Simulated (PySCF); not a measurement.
PySCF input (HF/def2-TZVPD):

```python
from pyscf import gto, scf, dft

mol = gto.M(
    atom='''
    B    -1.25234979   -0.14763825   -0.37817777
    H    -1.98649362   -0.58966305    0.49743172
    H    -1.47951437    1.04092505   -0.60263653
    H    -1.38937100   -0.83116167   -1.38568259
    O     1.18648074    0.40034332    0.32488316
    C     0.27088034   -0.34744261    0.13045182
    ''',
    basis='def2-tzvpd',
    charge=-1,
    spin=1,
    verbose=4,
)

mf = scf.UHF(mol).density_fit(auxbasis='def2-universal-jkfit')
mf.conv_tol = 1e-9
mf.max_cycle = 100
mf.max_memory = 1500
mf.kernel()
if not mf.converged:
    mf = mf.newton()
    mf.kernel(mf.make_rdm1())
for _ in range(2):
    mo, _, stable, _ = mf.stability(return_status=True)
    if stable:
        break
    mf.kernel(mf.make_rdm1(mo, mf.mo_occ))
mf.analyze()
```

Output:

```
PySCF version 2.14.0

[INPUT] verbose = 4
[INPUT] num. atoms = 6
[INPUT] num. electrons = 23
[INPUT] charge = -1
[INPUT] spin (= nelec alpha-beta = 2S) = 1
[INPUT] symmetry False subgroup None
[INPUT] Mole.unit = angstrom
[INPUT] Symbol           X                Y                Z      unit          X                Y                Z       unit  Magmom
[INPUT]  1 B     -1.252349790000  -0.147638250000  -0.378177770000 AA   -2.366598115257  -0.278995858010  -0.714652411699 Bohr   0.0
[INPUT]  2 H     -1.986493620000  -0.589663050000   0.497431720000 AA   -3.753928889996  -1.114301670276   0.940009716471 Bohr   0.0
[INPUT]  3 H     -1.479514370000   1.040925050000  -0.602636530000 AA   -2.795876956658   1.967063260699  -1.138817994358 Bohr   0.0
[INPUT]  4 H     -1.389371000000  -0.831161670000  -1.385682590000 AA   -2.625530675413  -1.570667921536  -2.618560590678 Bohr   0.0
[INPUT]  5 O      1.186480740000   0.400343320000   0.324883160000 AA    2.242123650671   0.756539230599   0.613940194883 Bohr   0.0
[INPUT]  6 C      0.270880340000  -0.347442610000   0.130451820000 AA    0.511889655129  -0.656571376904   0.246518212251 Bohr   0.0

nuclear repulsion = 54.5372740104049
number of shells = 55
number of NR pGTOs = 192
number of NR cGTOs = 141
basis = def2-tzvpd
ecp = {}

******** <class 'pyscf.df.df_jk.DFUHF'> ********
method = DFUHF
initial guess = minao
damping factor = 0
level_shift factor = 0
DIIS = <class 'pyscf.scf.diis.CDIIS'>
diis_start_cycle = 1
diis_space = 8
diis_damp = 0
SCF conv_tol = 1e-09
SCF conv_tol_grad = None
SCF max_cycles = 100
direct_scf = False
number electrons alpha = 12  beta = 11
Set gradient conv threshold to 3.16228e-05
******** <class 'pyscf.df.df.DF'> ********
auxbasis = def2-universal-jkfit
init E= -139.217626193279
  alpha nocc = 12  HOMO = -0.0529261964267924  LUMO = 0.0201387466028393
  beta  nocc = 11  HOMO = -0.356281724373616  LUMO = -0.0529261964267924

WARN: HOMO -0.0529261964267924 >= LUMO -0.0529261964267924

cycle= 1 E= -139.098460909653  delta_E= 0.119  |g|= 0.408  |ddm|= 2.54
  alpha nocc = 12  HOMO = -0.0549939067335785  LUMO = 0.210377089932322
  beta  nocc = 11  HOMO = -0.199228391051334  LUMO = 0.170163216337443
  HOMO = -0.0549939067336  LUMO = 0.170163216337  gap/eV = 6.12684
cycle= 2 E= -139.143841812784  delta_E= -0.0454  |g|= 0.328  |ddm|= 0.584
  alpha nocc = 12  HOMO = -0.0749656107949868  LUMO = 0.204707229233712
  beta  nocc = 11  HOMO = -0.214619083937534  LUMO = 0.17239188838041
  HOMO = -0.074965610795  LUMO = 0.17239188838  gap/eV = 6.73094
cycle= 3 E= -139.181738193911  delta_E= -0.0379  |g|= 0.0481  |ddm|= 0.358
  alpha nocc = 12  HOMO = -0.0919390541511333  LUMO = 0.204550016153032
  beta  nocc = 11  HOMO = -0.22643696873669  LUMO = 0.172465447261914
  HOMO = -0.0919390541511  LUMO = 0.172465447262  gap/eV = 7.19481
cycle= 4 E= -139.184301420347  delta_E= -0.00256  |g|= 0.0162  |ddm|= 0.412
[...]
  beta  nocc = 11  HOMO = -0.221567677352799  LUMO = 0.172863506465529
  HOMO = -0.102371526516  LUMO = 0.172863506466  gap/eV = 7.48953
Extra cycle  E= -139.184900202444  delta_E= -4.02e-11  |g|= 3.15e-06  |ddm|= 6.23e-05
converged SCF energy = -139.184900202444  <S^2> = 0.76192165  2S+1 = 2.0118863
uhf_internal: lowest eigs of H = [0.11451215 0.20619346 0.2664137 ]
<class 'pyscf.df.df_jk.DFUHF'> wavefunction is stable in the internal stability analysis
**** SCF Summaries ****
Total Energy =                        -139.184900202444055
Nuclear Repulsion Energy =              54.537274010404936
One-electron Energy =                 -302.171425981702782
Two-electron Energy =                  108.449251768853799
Two-electron Coulomb Energy =          126.976819045523555
DFT Exchange-Correlation Energy =      -18.527567276669757
HOMO-LUMO gap [eV] =                     7.489526728701109
**** MO energy ****
                             alpha | beta                alpha | beta
MO #1   energy= -20.378544475137   | -20.366794194444   occ= 1 | 1
MO #2   energy= -11.0968939872937  | -11.0801312926269  occ= 1 | 1
MO #3   energy= -7.33425880257305  | -7.33082244157955  occ= 1 | 1
MO #4   energy= -1.21377602330604  | -1.18429770282105  occ= 1 | 1
MO #5   energy= -0.623913055816143 | -0.572647298664009 occ= 1 | 1
MO #6   energy= -0.497393894901577 | -0.473372802675488 occ= 1 | 1
MO #7   energy= -0.428429562291278 | -0.348584046440013 occ= 1 | 1
MO #8   energy= -0.354726957358625 | -0.323161623549684 occ= 1 | 1
MO #9   energy= -0.339395057436387 | -0.299451436999895 occ= 1 | 1
MO #10  energy= -0.237007411477532 | -0.23235348529752  occ= 1 | 1
MO #11  energy= -0.233039160211424 | -0.221567677352799 occ= 1 | 1
MO #12  energy= -0.102371526516489 | 0.172863506465529  occ= 1 | 0
MO #13  energy= 0.17496411394583   | 0.204632332552222  occ= 0 | 0
MO #14  energy= 0.20459276187972   | 0.249955556075104  occ= 0 | 0
MO #15  energy= 0.249119586722718  | 0.255303113105843  occ= 0 | 0
MO #16  energy= 0.254723679011811  | 0.264908523067978  occ= 0 | 0
MO #17  energy= 0.266781298594884  | 0.292465863421099  occ= 0 | 0
MO #18  energy= 0.292520962338387  | 0.295139092143331  occ= 0 | 0
MO #19  energy= 0.292992584845092  | 0.301936076378988  occ= 0 | 0
MO #20  energy= 0.301432522949238  | 0.302171230069254  occ= 0 | 0
MO #21  energy= 0.30967029762235   | 0.334691801175331  occ= 0 | 0
MO #22  energy= 0.330741557608434  | 0.338849926183021  occ= 0 | 0
MO #23  energy= 0.345341976968201  | 0.349837875888782  occ= 0 | 0
MO #24  energy= 0.356403712387277  | 0.362483704555473  occ= 0 | 0
MO #25  energy= 0.372723654430559  | 0.409942575043424  occ= 0 | 0
MO #26  energy= 0.40185168965106   | 0.412459718370688  occ= 0 | 0
MO #27  energy= 0.425077024116188  | 0.431055039570595  occ= 0 | 0
MO #28  energy= 0.44957004689136   | 0.453030609572728  occ= 0 | 0
MO #29  energy= 0.490644339499327  | 0.494164945729729  occ= 0 | 0
MO #30  energy= 0.49300656292626   | 0.49732027735661   occ= 0 | 0
MO #31  energy= 0.510341795666865  | 0.515114918861742  occ= 0 | 0
MO #32  energy= 0.525288934932622  | 0.529192596037386  occ= 0 | 0
MO #33  energy= 0.52915501742002   | 0.53422267799626   occ= 0 | 0
MO #34  energy= 0.540886238187971  | 0.541701550563369  occ= 0 | 0
MO #35  energy= 0.56611792040312   | 0.578695128675598  occ= 0 | 0
MO #36  energy= 0.581660568063337  | 0.582656710950442  occ= 0 | 0
MO #37  energy= 0.585524795278307  | 0.587796139041313  occ= 0 | 0
MO #38  energy= 0.59222626598911   | 0.595023953611828  occ= 0 | 0
MO #39  energy= 0.600111473078651  | 0.601143890095882  occ= 0 | 0
MO #40  energy= 0.603583029658507  | 0.604560864280585  occ= 0 | 0
MO #41  energy= 0.631281916473872  | 0.637552135970903  occ= 0 | 0
MO #42  energy= 0.639306876720596  | 0.644867806291265  occ= 0 | 0
MO #43  energy= 0.681060961631463  | 0.68519785510048   occ= 0 | 0
MO #44  energy= 0.71096648164899   | 0.715678502903075  occ= 0 | 0
MO #45  energy= 0.712955070830508  | 0.716632161388351  occ= 0 | 0
MO #46  energy= 0.730610836177157  | 0.740558047577126  occ= 0 | 0
MO #47  energy= 0.736054342155902  | 0.755515565032588  occ= 0 | 0
MO #48  energy= 0.758258109081633  | 0.761935178560979  occ= 0 | 0
MO #49  energy= 0.768454550192519  | 0.776435445536782  occ= 0 | 0
MO #50  energy= 0.807730032101922  | 0.815378649524064  occ= 0 | 0
MO #51  energy= 0.845304253394638  | 0.846175681794723  occ= 0 | 0
MO #52  energy= 0.848762399234905  | 0.867525480605223  occ= 0 | 0
MO #53  energy= 0.861206763704026  | 0.868039522921196  occ= 0 | 0
MO #54  energy= 0.869825610545342  | 0.877121126210724  occ= 0 | 0
MO #55  energy= 0.898195883105696  | 0.92833298433299   occ= 0 | 0
MO #56  energy= 0.925110434682249  | 0.929008119100157  occ= 0 | 0
MO #57  energy= 0.964893516823299  | 0.968015269693048  occ= 0 | 0
MO #58  energy= 1.02792071913569   | 1.03847133925114   occ= 0 | 0
MO #59  energy= 1.0529355946891    | 1.0637963734664    occ= 0 | 0
MO #60  energy= 1.05581865041719   | 1.06704915029232   occ= 0 | 0
MO #61  energy= 1.14909285249606   | 1.15315431539585   occ= 0 | 0
MO #62  energy= 1.17403138263709   | 1.18609161429369   occ= 0 | 0
MO #63  energy= 1.19063343796096   | 1.20750570579119   occ= 0 | 0
MO #64  energy= 1.20528161088715   | 1.21142192413473   occ= 0 | 0
MO #65  energy= 1.24533754518996   | 1.2543822182528    occ= 0 | 0
MO #66  energy= 1.26549806457042   | 1.26620341552341   occ= 0 | 0
MO #67  energy= 1.35249639560017   | 1.36854745394727   occ= 0 | 0
MO #68  energy= 1.35883504943882   | 1.38496574236523   occ= 0 | 0
MO #69  energy= 1.4150661848407    | 1.43586799463252   occ= 0 | 0
MO #70  energy= 1.48302423149282   | 1.48920620155961   occ= 0 | 0
MO #71  energy= 1.50658512165382   | 1.51450268430712   occ= 0 | 0
MO #72  energy= 1.56722766386043   | 1.57110579533578   occ= 0 | 0
MO #73  energy= 1.61339211125472   | 1.62710731291855   occ= 0 | 0
MO #74  energy= 1.70706841361616   | 1.71438774438025   occ= 0 | 0
MO #75  energy= 1.74331279410681   | 1.74781459203931   occ= 0 | 0
MO #76  energy= 1.81277087371152   | 1.82882670298543   occ= 0 | 0
MO #77  energy= 1.83945947644036   | 1.85963958115933   occ= 0 | 0
MO #78  energy= 1.93486828040365   | 1.93554499489726   occ= 0 | 0
MO #79  energy= 2.08732151824612   | 2.09483726179838   occ= 0 | 0
MO #80  energy= 2.11767177121566   | 2.17197170201329   occ= 0 | 0
MO #81  energy= 2.19372654681077   | 2.20393243240858   occ= 0 | 0
MO #82  energy= 2.19579289753732   | 2.2083913093169    occ= 0 | 0
MO #83  energy= 2.23165003830674   | 2.2364896221854    occ= 0 | 0
MO #84  energy= 2.24010105519721   | 2.24953797986866   occ= 0 | 0
MO #85  energy= 2.25834989853363   | 2.27211069549804   occ= 0 | 0
MO #86  energy= 2.35998239546119   | 2.36680048470823   occ= 0 | 0
MO #87  energy= 2.41408407332003   | 2.41960254376443   occ= 0 | 0
MO #88  energy= 2.41870514886149   | 2.42893739263915   occ= 0 | 0
MO #89  energy= 2.44939506332265   | 2.45652610769954   occ= 0 | 0
MO #90  energy= 2.45190934424709   | 2.45844939704755   occ= 0 | 0
MO #91  energy= 2.49789233853562   | 2.50929025491817   occ= 0 | 0
MO #92  energy= 2.50780357300908   | 2.50972983318187   occ= 0 | 0
MO #93  energy= 2.5762984398604    | 2.58036320755489   occ= 0 | 0
MO #94  energy= 2.5850942106175    | 2.59335625253142   occ= 0 | 0
MO #95  energy= 2.67069654484803   | 2.67607770432045   occ= 0 | 0
MO #96  energy= 2.77379204812637   | 2.77861506735555   occ= 0 | 0
MO #97  energy= 2.79834585943718   | 2.8061117606777    occ= 0 | 0
MO #98  energy= 2.83118794530066   | 2.83767195458091   occ= 0 | 0
MO #99  energy= 2.87900576396574   | 2.89371903938302   occ= 0 | 0
MO #100 energy= 2.90550578037213   | 2.91455415056645   occ= 0 | 0
MO #101 energy= 3.02508981564739   | 3.03665985776152   occ= 0 | 0
MO #102 energy= 3.08889703300673   | 3.08989130202216   occ= 0 | 0
MO #103 energy= 3.10192640563935   | 3.11196326393998   occ= 0 | 0
MO #104 energy= 3.17866128070253   | 3.1866080652522    occ= 0 | 0
```
